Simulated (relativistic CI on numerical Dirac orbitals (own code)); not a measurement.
Md LX: sensitivity of the levels to the model

Base calculation: Dirac-Coulomb-Breit CI, separate exchange-only KLI orbitals for each configuration, model QED, unscaled Slater integrals.

Configuration list (outside the closed core [Ar] 3d10): 4s²4p⁶4d⁶, 4s²4p⁶4d⁵4f, 4s²4p⁵4d⁷, 4s²4p⁵4d⁶4f, 4s4p⁶4d⁷, 4s4p⁶4d⁶4f, 4s²4p⁶4d⁵5s, 4s²4p⁶4d⁴4f5s, 4s²4p⁶4d⁵5d, 4s²4p⁶4d⁵6s, 4s4p⁶4d⁶5s, 4p⁶4d⁸, 4p⁵4d⁹, 4p⁵4d⁸4f, 4s²4p⁶4d⁴5s², 4s²4p⁶4d³4f5s², 4s²4p⁵4d⁴4f5s², 4s4p⁶4d⁴4f5s². Double excitations out of closed p, d and f shells are left out; levels of such configurations are missing from the list, as are those of other unlisted configurations, and high levels can miss mixing partners.

The lowest level and the first level of each name with at least 55 % of one term (blank where a level has no safe partner in the second run):

```tsv
Level	Base (cm⁻¹)	Shift (cm⁻¹)
4s²4p⁶4d⁶ ³F4	0	0
4s²4p⁶4d⁶ ³P0	153313	-23
4s²4p⁶4d⁶ ³G5	744892	-1519
4s²4p⁶4d⁶ ³H6	745222	-1520
4s²4p⁶4d⁶ ³P1	868653	-1522
4s²4p⁶4d⁶ ³F3	875678	-1514
4s²4p⁶4d⁶ ⁵D2	1431784	-3051
4s²4p⁶4d⁶ ⁵D0	1447115	-3051
4s²4p⁶4d⁶ ³H5	1483951	-3048
4s²4p⁶4d⁶ ¹I6	1501182	-3048
4s²4p⁶4d⁶ ¹S0	1822105	-3033
4s²4p⁵4d⁷ ³P°0	2977777	+6594
```

At this charge energies of transitions that change n are usually good to better than 1 %, and those within a shell (Δn = 0) to a few per cent.

(1) One thing was changed in a second run, which moved the levels as shown. Which?
A. Breit term removed
B. one mean potential for all configurations
C. QED terms removed
D. configuration mixing switched off

## Answers

(1) C. QED terms removed. QED shifts follow the density of s (and p1/2) electrons at the nucleus, so configurations move by their count of such electrons; where none moves, the smaller shifts of p3/2 electrons and of j = l + 1/2 against j = l − 1/2 set the pattern.

LS names give the leading component of a level, which can be under half, so a name can repeat, a term be missing and a line seem to break the LS rules.

Time and hardware: of two timed runs behind this, the shorter took 14 s of wall time and the longer 17 s, on one thread of Arm Neoverse N1. The hosts were shared with other jobs, which can slow a run.
